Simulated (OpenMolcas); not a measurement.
## Multiconfigurational calculation on Tm³⁺

Input:

```
&GATEWAY
Coord
1

Tm 0.0 0.0 0.0
Basis=ANO-R3
Group=XYZ
NoMove
AngMom=0.0 0.0 0.0
AMFI
&SEWARD
&RASSCF
FileOrb=start.orb
Symmetry=1
Spin=3
nActEl=12 0 0
Inactive=15 12
Ras2=0 7
CIRoot=18 18 1
SDav=21
CIMx=300
Iter=120 100
PrWF=0.3
OrbListing=Nothing
MaxOrb=0
Atom
>>> COPY $Project.JobIph JOB001
&RASSCF
FileOrb=start.orb
Symmetry=1
Spin=1
nActEl=12 0 0
Inactive=15 12
Ras2=0 7
CIRoot=28 28 1
SDav=28
CIMx=300
Iter=120 100
PrWF=0.3
OrbListing=Nothing
MaxOrb=0
Atom
CIOnly
>>> COPY $Project.JobIph JOB002
&RASSI
NrOfJobIphs=2 18 9
1 2 3 4 5 6 7 8 9 10 11 12 13 14 15 16 17 18
1 2 3 4 5 6 7 8 9
IphNames
JOB001
JOB002
EJob
SpinOrbit
DIPRint=1.0
SOCoupling=1000.0
Subsets=2
MEES
Property=10
'ANGMOM' 1 'ANGMOM' 2 'ANGMOM' 3 'MLTPL  1' 1 'MLTPL  1' 2 'MLTPL  1' 3
'AMFI' 1 'AMFI' 2 'AMFI' 3 'MLTPL  2' 6
SOProperty=3
'ANGMOM' 1 'ANGMOM' 2 'ANGMOM' 3
```

Launched by
```bash
OMP_NUM_THREADS=1 MOLCAS_MEM=2252 MOLCAS_PROJECT=a pymolcas a.inp > a.log  # once for each step of the input, in one work folder
```

A driver script runs the steps one by one and writes start.orb anew before each from the orbitals found so far, so a CI-only block uses the converged orbitals of the first block.

Output, cut to the results:

```
--- SEWARD ---
Basis set label: TM.ANO-R...9S8P5D5F3G2H.

      Electronic valence basis set:
      ------------------
      Associated Effective Charge  69.000000 au
      Associated Actual Charge     69.000000 au
      Nuclear Model: Finite nucleus - Gaussian distribution
        Gaussian exponent, Xi/bohr**(-2):  1.55817E+08

      Shell  nPrim  nBasis  Cartesian Spherical Contaminant
         s      25       9        X
         p      19       8        X
         d      12       5                 X
         f      10       5                 X
         g       5       3                 X
         h       4       2                 X
                  Relativistic X2C integrals
                  Atomic mean-field integrals
--- RASSCF ---
Wave function specifications:
      -----------------------------

      Number of closed shell electrons          54
      Number of electrons in active shells      12
      Max number of holes in RAS1 space          0
      Max nr of electrons in RAS3 space          0
      Number of inactive orbitals               27
      Number of active orbitals                  7
      Number of secondary orbitals             108
      Spin quantum number                      1.0
      State symmetry                             1
Orbital specifications:
      -----------------------

      Symmetry species                           1   2
                                                ag  au
      Frozen orbitals                            0   0
      Inactive orbitals                         15  12
      Active orbitals                            0   7
      RAS1 orbitals                              0   0
      RAS2 orbitals                              0   7
      RAS3 orbitals                              0   0
      Secondary orbitals                        46  62
      Deleted orbitals                           0   0
      Number of basis functions                 61  81
      Number of CSFs                            21
      Number of root(s) required                18
      Iter CI   SX   CI       RASSCF       Energy    max ROT     max BLB   max BLB  Level Ln srch  Step   QN
          iter iter root      energy       change     param      element    value   shift minimum  type update
 Nr of preliminary CI iterations:   1
      Total energies have been shifted. Add               -13000.00 au
        1   1    6    0  -561.06206724    0.00E+00  -4.07E-04   19  38 2  1.90E-03*  0.00   0.00    SX    NO
        2   1   11    0  -561.06206855   -1.32E-06* -3.00E-04   19  38 2 -1.65E-03*  0.00   0.00    SX    NO
        3   1   11    0  -561.06206676    1.80E-06*  4.31E-04   19  38 2  2.35E-03*  0.00   0.00    SX    NO
        4   1   11    0  -561.06206343    3.33E-06* -5.65E-04   19  38 2 -3.09E-03*  0.00   0.00    SX    NO
        5   1   12    0  -561.06205752    5.91E-06* -5.25E-04   19  38 2  4.12E-03*  0.00   0.43    SX   YES
        6   1   11    0  -561.06206576   -8.24E-06*  2.02E-04   19  38 2 -2.58E-03*  0.00   0.61    QN   YES
        7   1    3    0  -561.06207108   -5.32E-06*  1.27E-07   19  45 2  1.73E-06   0.00   1.00    QN   YES
        8   1    2    0  -561.06207108    3.64E-12   3.32E-08   15  19 1 -3.49E-07   0.00   0.15    QN   YES
      Convergence after  8 iterations
        9   1    2    0  -561.06207108   -1.46E-11   3.32E-08   19  45 2  1.89E-07   0.00   0.15    QN   YES
      Natural orbitals and occupation numbers for root  1
      sym 2:   1.390235   1.643568   1.966197   1.966197   2.000000   1.643568   1.390235
      Natural orbitals and occupation numbers for root  2
      sym 2:   2.000000   1.429012   1.987913   1.429012   1.987913   1.583075   1.583075
      Natural orbitals and occupation numbers for root  3
      sym 2:   1.959419   1.382249   1.382249   1.959419   1.658332   1.658332   2.000000
::    RASSCF root number  1 Total energy: -13561.07627411
::    RASSCF root number  2 Total energy: -13561.07627411
::    RASSCF root number  3 Total energy: -13561.07627411
::    RASSCF root number  4 Total energy: -13561.07627411
::    RASSCF root number  5 Total energy: -13561.07627411
::    RASSCF root number  6 Total energy: -13561.07627411
::    RASSCF root number  7 Total energy: -13561.07627411
::    RASSCF root number  8 Total energy: -13561.07627411
::    RASSCF root number  9 Total energy: -13561.07627411
::    RASSCF root number 10 Total energy: -13561.07627411
::    RASSCF root number 11 Total energy: -13561.07627411
...
--- RASSI ---
SPIN-FREE ENERGIES:
  (Shifted by EMIN (a.u.) =     -13561.0762741093)

 SF State       Relative EMIN(au)   Rel lowest level(eV)    D:o, cm**(-1)      L_eff

     1             0.0000000000        0.0000000000              0.0000         5.0
     2             0.0000000000        0.0000000000              0.0000         5.0
     3             0.0000000000        0.0000000000              0.0000         5.0
     4             0.0000000000        0.0000000000              0.0000         5.0
     5             0.0000000000        0.0000000000              0.0000         5.0
     6             0.0000000000        0.0000000000              0.0000         5.0
     7             0.0000000000        0.0000000000              0.0000         5.0
     8             0.0000000000        0.0000000000              0.0000         5.0
     9             0.0000000000        0.0000000000              0.0000         5.0
    10             0.0000000000        0.0000000000              0.0000         5.0
    11             0.0000000000        0.0000000000              0.0000         5.0
    12             0.0365220814        0.9938164631           8015.6703         3.0
    13             0.0365220814        0.9938164631           8015.6703         3.0
    14             0.0365220814        0.9938164631           8015.6703         3.0
    15             0.0365220814        0.9938164631           8015.6703         3.0
    16             0.0365220814        0.9938164631           8015.6703         3.0
    17             0.0365220814        0.9938164631           8015.6703         3.0
    18             0.0365220814        0.9938164631           8015.6703         3.0
    19             0.0415490068        1.1306060723           9118.9530         4.0
    20             0.0415490068        1.1306060723           9118.9530         4.0
    21             0.0415490068        1.1306060723           9118.9530         4.0
...
```

Levels above the lowest, from the spin-orbit matrix, grouped by J:

```tsv
Configuration	Term	J	E (cm-1)	Measured (cm-1)	Term weight %	Second
4f12	3H	6	0.0	0.0	100	
4f12	3F	4	6547		53	35 1G
4f12	3H	5	8048	8217	100	
4f12	3H	4	13044	12547	59	34 3F
4f12	3F	3	16063	14410	100	
4f12	3F	2	20087	15090	100	
4f12	1G	4	21687	21174	58	29 3H
```

Against the 5 measured excited levels shown (the list in Tchang-Brillet, Wyart, Meftah and Ait Mammar, Atoms 6, 52 (2018)) the mean absolute deviation is 1600 cm-1; the largest miss in energy is 4f12 3F2: computed 20087, measured 15090 cm-1 (+33.1 %).

A closer look at one computed level and its measured partner. Energies are in cm-1, and the miss is computed minus measured.

```tsv
Level	Measured	Computed	Miss	Term weight %	Paired by	Pair
4f12 3F2	15090	20087	+4997	100	name (listed term from a fit)	firm
```

"Name" means that the configuration has one term of that name, and list and calculation one level of it with that J. This measured value was read from a digital text, not a scan. The spin-orbit step lacks a higher 1D term of 4f12, which would mix with 4f12 3F2 and lower it. The pairing is firm, so the calculation misses by this amount.

Terms from blocks run as CI alone lack orbitals of their own. Computed and measured levels are paired by configuration, term and J, however far they differ. A level stays unpaired where the measured list used here lacks it, where its name finds no single partner or where under 55 % of it is one term. A level without a partner can miss by more than the paired ones, and the real levels can be mixed otherwise than the computed ones. Levels of configurations outside the active space are missing. The first state left out of the spin-orbit step lies near 28000 cm-1 above the lowest spin-free state of the reference (among the parities and spins computed), and the list stops at four fifths of that energy or lower.

The RASSCF and RASSI steps took 28 s on 1 thread of Arm Neoverse V2, on a shared host; the integral step is not counted.

The term weight is that of the spin-free term in the level, not the purity of its configuration.
